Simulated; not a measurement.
Reaction (cleavage of the Ge–Si bond): `[OH][GeH2][SiH2]S` + CH₃NH₂ → `C[NH][GeH2][OH]` + `[SiH3]S`

Calculated with an electronic-structure code (gas phase, PBE0-D4/def2-TZVP geometries, no zero-point term in ΔE). CCSD(T)/CBS is the MP2 limit (def2-TZVPP, def2-QZVPP) plus CCSD(T) − MP2 in def2-TZVPP, frozen cores. Functionals use def2-TZVPP. For Ge outer-core shells are correlated without core-valence functions, which leaves a few kJ/mol of doubt a bond. Scalar relativity is left out up to krypton. Each species was taken in one conformer, which may not be the lowest.

```csv
level,ΔE (kJ/mol)
PBE-D4,12.3
r2SCAN-D4,2.7
MP2/def2-TZVPP,-11.1
MP2/CBS(def2),-7.4
```

(1) What does CCSD(T)/CBS give? (Best estimate.)

Largest T1 diagnostic among the species: 0.012.

Results:

(1) The program gave: -3.6 kJ/mol. The listed levels differ from it by 15.9, 6.3, -7.5, -3.8 kJ/mol.

The D4 term adds +3.4 kJ/mol with B3LYP and +1.9 kJ/mol with PBE0; it sums over pairs of atoms, weighted by their polarisabilities, and B3LYP, whose exchange is more repulsive, gets the larger term. In def2-TZVPP, CCSD(T) changes the Hartree–Fock value by +12.0 kJ/mol (the triples alone add +1.2 kJ/mol) and MP2 changes it by +8.2 kJ/mol.

B3LYP here is the variant with VWN-RPA as its local correlation; programs differ in this.

CCSD(T)/CBS has its own doubt, a few kJ/mol and more with outer-core shells, so smaller differences from it don't rank the levels.

Wall-clock times of runs on species here (6 to 11 atoms): PBE-D4/def2-TZVPP single point (4 runs), 1.1 to 2 s each; r2SCAN-D4/def2-TZVPP single point (4 runs), 2.1 to 3.9 s each; PBE0-D4/def2-TZVP relaxation (4 runs), 4.4 to 58 s each; CCSD(T)/def2-TZVPP single point (4 runs), 7 s to 2.2 min each. They ran on 2 to 4 threads of AMD EPYC 7R43 or Arm Neoverse V2 (where recorded). Some hosts were shared with other jobs. The program was a development build.
